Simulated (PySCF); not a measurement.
`N=C1[C@@H](F)CCC[C@@H]1F`, C$_{6}$H$_{9}$F$_{2}$N

Geometry (Å), atoms numbered from 1 in this order:
```xyz
18

N    -1.882    1.257    1.072
C    -1.072    0.770    0.250
C    -1.321   -0.605   -0.318
F    -1.364   -0.530   -1.700
C    -0.182   -1.539    0.092
C     1.158   -0.966   -0.364
C     1.379    0.429    0.212
C     0.239    1.357   -0.216
F     0.422    2.608    0.340
H    -1.627    2.175    1.434
H    -2.300   -0.973    0.006
H    -0.345   -2.518   -0.363
H    -0.207   -1.650    1.177
H     1.967   -1.625   -0.045
H     1.171   -0.916   -1.455
H     2.327    0.846   -0.132
H     1.400    0.390    1.304
H     0.227    1.495   -1.305
```

Computed with TDDFT CAM-B3LYP/cc-pVDZ circular dichroism and optical rotation, one conformer, gas phase in PySCF. Geometry: GFN2-xTB.

States above about 8.8 eV (minus the energy of the highest occupied orbital) lie near or above the ionisation threshold and depend on the basis.

(1) Draw the ECD and absorption spectra from the lowest 16 states, each a Gaussian of half-width 0.25 eV at 1/e height.

Results:

(1) 
| E (eV) | λ (nm) | Δε (L mol⁻¹ cm⁻¹) | ε (L mol⁻¹ cm⁻¹) |
| --- | --- | --- | --- |
| 4.83 | 257 | -0.08 | 2.67 |
| 4.98 | 249 | -0.64 | 20.5 |
| 5.13 | 242 | -2.39 | 76.9 |
| 5.28 | 235 | -4.35 | 140 |
| 5.43 | 229 | -3.86 | 124 |
| 5.58 | 222 | -1.67 | 53.6 |
| 5.73 | 217 | -0.35 | 11.3 |
| 5.88 | 211 | -0.04 | 1.15 |
| 6.03 | 206 | 0.00 | 0.0574 |
| 6.18 | 201 | 0.00 | 0 |
| 6.33 | 196 | 0.00 | 0 |
| 6.48 | 191 | 0.00 | 0 |
| 6.63 | 187 | 0.00 | 0 |
| 6.78 | 183 | 0.00 | 0 |
| 6.93 | 179 | 0.00 | 0 |
| 7.08 | 175 | 0.00 | 0.0717 |
| 7.23 | 172 | 0.00 | 2.93 |
| 7.38 | 168 | -0.06 | 58.4 |
| 7.53 | 165 | -0.59 | 570 |
| 7.68 | 162 | -2.78 | 2750 |
| 7.83 | 158 | -6.26 | 6730 |
| 7.98 | 155 | -6.54 | 9000 |
| 8.13 | 153 | -2.43 | 7500 |
| 8.28 | 150 | +3.25 | 4830 |
| 8.43 | 147 | +13.26 | 3840 |
| 8.58 | 145 | +23.99 | 4480 |
| 8.73 | 142 | +20.22 | 4140 |
| 8.88 | 140 | +6.01 | 2400 |
| 9.03 | 137 | -4.79 | 2050 |
| 9.18 | 135 | -10.87 | 4280 |
| 9.33 | 133 | -10.37 | 6640 |
| 9.48 | 131 | -8.30 | 7140 |
| 9.63 | 129 | -7.80 | 7270 |
| 9.78 | 127 | +12.15 | 7830 |
| 9.93 | 125 | +53.65 | 8530 |

Δε uses R in velocity form, ε uses f in length form. Only the states computed contribute, so the short-wavelength end is incomplete.

Run time: the PySCF run behind this (18 atoms in its input) took 38 s of wall time on 2 threads of Intel Xeon 6975P-C, with a peak memory of 0.99 GiB. The host was shared with other jobs.
